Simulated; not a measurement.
Results of a calculation; reference values are marked as such.
Species: the europium ion Eu13+. Configuration: [Kr] 4d10 4f1 5s2 6s1 (not the ground configuration).

Code: a radial shooting solver on a logarithmic mesh with Libxc functionals. Model: Dirac Kohn-Sham, SOGGA, spin-unpolarised, spherical densities, point nucleus; open shells fill j = l - 1/2 first.

Energy parts (eV):
| part | energy |
|---|---|
| total | -293718.11 |
| kinetic | 319580.03 |
| electron-nucleus | -706790.81 |
| Hartree | 99704.84 |
| exchange-correlation | -6212.17 |

Orbitals (lengths in bohr, moments of r in powers of bohr; <r^-3> diverges for s and p1/2; r(90%) holds 90 % of the orbital's charge):
| orbital | occ. | eigenvalue (eV) | <r^-3> | r(90%) | <1/r> | <r^2> | small-component weight |
|---|---|---|---|---|---|---|---|
| 1s1/2 | 2 | -48584.74 | - | 0.0404 | 70.22 | 0.0006795 | 5.49e-02 |
| 2s1/2 | 2 | -8213.458 | - | 0.147 | 16.72 | 0.01063 | 1.21e-02 |
| 2p1/2 | 2 | -7806.593 | - | 0.130 | 16.70 | 0.007731 | 1.21e-02 |
| 2p3/2 | 4 | -7159.194 | 9378 | 0.139 | 14.82 | 0.008970 | 1.13e-02 |
| 3s1/2 | 2 | -2033.866 | - | 0.366 | 6.087 | 0.07105 | 3.81e-03 |
| 3p1/2 | 2 | -1858.306 | - | 0.359 | 6.002 | 0.06629 | 3.76e-03 |
| 3p3/2 | 4 | -1726.240 | 1975 | 0.377 | 5.529 | 0.07339 | 3.52e-03 |
| 3d3/2 | 4 | -1422.238 | 330.2 | 0.349 | 5.403 | 0.05881 | 3.39e-03 |
| 3d5/2 | 6 | -1393.541 | 294.8 | 0.354 | 5.285 | 0.06079 | 3.33e-03 |
| 4s1/2 | 2 | -621.0151 | - | 0.792 | 2.603 | 0.3458 | 1.27e-03 |
| 4p1/2 | 2 | -552.2577 | - | 0.815 | 2.508 | 0.3599 | 1.20e-03 |
| 4p3/2 | 4 | -520.9949 | 471.0 | 0.851 | 2.353 | 0.3931 | 1.13e-03 |
| 4d3/2 | 4 | -406.8008 | 69.82 | 0.904 | 2.172 | 0.4280 | 9.87e-04 |
| 4d5/2 | 6 | -400.8443 | 61.82 | 0.916 | 2.135 | 0.4392 | 9.67e-04 |
| 4f5/2 | 1 | -263.5393 | 11.54 | 1.02 | 1.827 | 0.5036 | 7.23e-04 |
| 4f7/2 | 0 | -262.4607 | 11.26 | 1.03 | 1.815 | 0.5087 | 7.17e-04 |
| 5s1/2 | 2 | -260.7527 | - | 1.57 | 1.234 | 1.394 | 4.41e-04 |
| 5p1/2 | 0 | -235.2533 | - | 1.65 | 1.170 | 1.532 | 4.08e-04 |
| 5p3/2 | 0 | -226.7658 | 129.4 | 1.70 | 1.119 | 1.643 | 3.89e-04 |
| 5d3/2 | 0 | -185.8318 | 18.40 | 1.90 | 1.005 | 2.002 | 3.29e-04 |
| 5d5/2 | 0 | -184.2587 | 16.40 | 1.91 | 0.9935 | 2.038 | 3.25e-04 |
| 6s1/2 | 1 | -145.1019 | - | 2.66 | 0.7108 | 4.150 | 2.12e-04 |

The highest occupied level is 6s1/2 at -145.10 eV. The configuration is held as typed, so some empty levels lie below it. The density falls to 0.001 e/bohr^3 at r = 3.00 bohr.

Time and hardware: the run behind this needed 0.11 s on one thread (processor not recorded).
